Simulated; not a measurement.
Program: an electronic-structure code.

input.yaml

```yaml
crystal:
  periodic: [false, false, false]
  atoms:
    - { symbol: Al, position_ang: [-0.00739, -0.072545, -0.109365] }
    - { symbol: O, position_ang: [0.004982, -0.53478, 1.523384] }
    - { symbol: H, position_ang: [-0.898924, -1.012445, 1.649351] }
    - { symbol: Cl, position_ang: [1.670327, 0.919642, -0.793467] }
    - { symbol: O, position_ang: [-1.224576, -0.339944, -1.240125] }
    - { symbol: Si, position_ang: [-2.634295, -1.123627, -0.709235] }
    - { symbol: H, position_ang: [-2.555447, -1.569457, 0.684334] }
    - { symbol: H, position_ang: [-3.766629, -0.217076, -0.821939] }
    - { symbol: H, position_ang: [-2.870648, -2.291467, -1.542738] }
basis:
  gaussian: { orbitals: STO-3G }
hamiltonian:
  xc: lda
md:
  timestep: 0.5
  n_steps: 25
  ensemble: nve
  temperature: 400.0
  initial_velocities: maxwell_boltzmann
  seed: 214181
  friction: 0.01
```

Launched with:

```bash
$ dft run input.yaml --threads 1 --pin off --max-ram 2048MiB --backend cpu --events-out ev --progress --plain --runs-dir out
```

Q: What happens when this is run?

A: The input was rejected before any iteration.

```
Error: invalid value for `md.friction`: only applies to ensemble: nvt_langevin or npt_langevin — drop it or switch ensemble
```

Time and hardware: the LDA/STO-3G dynamics run behind this (9 atoms in its input) lasted 0.02 s of wall time on one thread of Intel Xeon Platinum 8375C (Ice Lake). The host was shared with other jobs. The program was a development build.
